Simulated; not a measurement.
Reactions of ClGeH$_{5}$Si (`Cl[SiH2][GeH3]`).

Program: an electronic-structure code. Geometries: PBE0-D4/def2-TZVP. ΔE: electronic, gas phase. CCSD(T)/CBS adds triple-zeta CCSD(T) − MP2 to the extrapolated MP2 energy (def2 sets, frozen cores). This one scheme is used for every species. Double bonds are as drawn, so ΔE can hold a change between cis and trans. For Ge outer-core shells are correlated without core-valence functions, which leaves a few kJ/mol of doubt a bond. Scalar relativity is left out up to krypton. One conformer a species, not always the lowest.

```
                                                                         reaction  CCSD(T)/CBS(def2) (kJ/mol)
                                     `Cl[SiH2][GeH3]` + H₂ → `[SiH3][GeH3]` + HCl                           ?
`Cl[SiH2][GeH3]` + `C[SiH2]/C=C/[SiH3]` → `[SiH3]/C=C\[SiH2]Cl` + `C[SiH2][GeH3]`                           ?
   `Cl[SiH2][GeH3]` + `F/C=C(\F)C(F)(F)F` → `F[SiH](Cl)[GeH3]` + `F/C=C(\F)C(F)F`                           ?
                `Cl[SiH2][GeH3]` + `OC(F)(F)F` → `FC(F)(F)[O][GeH3]` + `[SiH3]Cl`                         -17
                  `Cl[SiH2][GeH3]` + `O[SiH2]O` → `O[SiH2][O][GeH3]` + `[SiH3]Cl`                         -20
                            `Cl[SiH2][GeH3]` + `BCC=O` → `BC(C=O)[SiH2]Cl` + GeH₄                          -2
                `Cl[SiH2][GeH3]` + `[NH2][AlH2]` → `[AlH2][NH][SiH2][GeH3]` + HCl                          41
                `Cl[SiH2][GeH3]` + `O[SiH](Cl)Cl` → `Cl[SiH2]O[SiH](Cl)Cl` + GeH₄                        -103
                                `Cl[SiH2][GeH3]` + H–F → `[F][GeH3]` + `[SiH3]Cl`                         -32
                     `Cl[SiH2][GeH3]` + `NB(O)F` → `OB(F)[NH][GeH3]` + `[SiH3]Cl`                           1
```

(1) Fill in the missing values. (An estimate is asked.)

Largest T1 diagnostic: 0.014, for `BCC=O`.

Results:

(1) The program gave: `Cl[SiH2][GeH3]` + H₂ → `[SiH3][GeH3]` + HCl: +70.5 kJ/mol; `Cl[SiH2][GeH3]` + `C[SiH2]/C=C/[SiH3]` → `[SiH3]/C=C\[SiH2]Cl` + `C[SiH2][GeH3]`: +3.2 kJ/mol; `Cl[SiH2][GeH3]` + `F/C=C(\F)C(F)(F)F` → `F[SiH](Cl)[GeH3]` + `F/C=C(\F)C(F)F`: -171.4 kJ/mol.

Wall-clock times of runs on species here (2 to 15 atoms): PBE0-D4/def2-TZVP relaxation (26 runs), 0.15 to 90 s each on 2 to 8 threads, plus one NVIDIA H100 GPU for one of the runs; PBE0-D4/def2-TZVP vibrational analysis (21 runs), 0.15 s to 3.2 min each on 2 to 8 threads. They ran on various AMD EPYC, Arm Neoverse and Intel Xeon processors (where recorded). Some hosts and some GPUs were shared with other jobs. The program was a development build.
